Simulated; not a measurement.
Input (RPA@PBE/cc-pVTZ):

Input:
```yaml
crystal:
  periodic: [false, false, false]
  atoms:
    - {symbol: C, position_ang: [-1.58664186, 0.37584990, 0.12315250]}
    - {symbol: C, position_ang: [-1.20105588, -1.08023296, -0.25381804]}
    - {symbol: C, position_ang: [0.32611411, -1.07369064, -0.44818871]}
    - {symbol: C, position_ang: [0.81190637, 0.10471824, 0.42597829]}
    - {symbol: C, position_ang: [-0.26821345, 1.17066010, 0.13285936]}
    - {symbol: N, position_ang: [2.15240555, 0.52581073, 0.17060590]}
    - {symbol: H, position_ang: [-2.05129711, 0.40243011, 1.10961106]}
    - {symbol: H, position_ang: [-2.30460105, 0.80723904, -0.57457277]}
    - {symbol: H, position_ang: [-1.47707852, -1.76598344, 0.54822265]}
    - {symbol: H, position_ang: [-1.71367993, -1.42424801, -1.15229051]}
    - {symbol: H, position_ang: [0.58202676, -0.86048649, -1.49061163]}
    - {symbol: H, position_ang: [0.80261963, -2.01520309, -0.17751167]}
    - {symbol: H, position_ang: [0.73728716, -0.18780989, 1.47957011]}
    - {symbol: H, position_ang: [-0.25634316, 1.98374311, 0.85778995]}
    - {symbol: H, position_ang: [-0.07025835, 1.60272856, -0.85290100]}
    - {symbol: H, position_ang: [2.19183000, 0.79308712, -0.82144788]}
basis:
  gaussian:
    orbitals: cc-pVTZ
hamiltonian:
  xc: pbe
magnetization: {spin_polarized: true, initial_magnetization: 1}
correlation: {method: rpa, electrons: outside_noble_gas}
```

End of the output:

```
integrals: 1.11 GiB planned
1814 factors; integrals over basis functions are off by at most 1.3e-3 eV
0.46 GiB of the device are held for the grids
1.80 GiB of device memory are held for the factors and their scratch space
mean field: 2.55 GiB planned
mean field evaluation 1: about -6812.9257 eV, gradient 5.9e1 eV
mean field evaluation 2: about -6812.9105 eV, gradient 5.9e1 eV
mean field evaluation 4: about -6828.6606 eV, gradient 1.5e1 eV
mean field evaluation 8: about -6829.5648 eV, gradient 5.3e-1 eV
mean field evaluation 16: about -6829.5641 eV, gradient 4.5e-4 eV
mean field -6829.56408567 eV, -250.9818509036 hartree, gradient 3.4e-6 eV, S^2 0.752844; 0 other end points of the search recorded, 0 dependent functions left out
6 core orbitals not correlated
reference -6791.71067789 eV, -249.5907638255 hartree; 18, 17 occupied and 296, 297 virtual orbitals, 1814 factors
Total energy: -6838.65152072 eV, -251.3158079819 hartree
```

It need not be the lowest isomer of its formula.
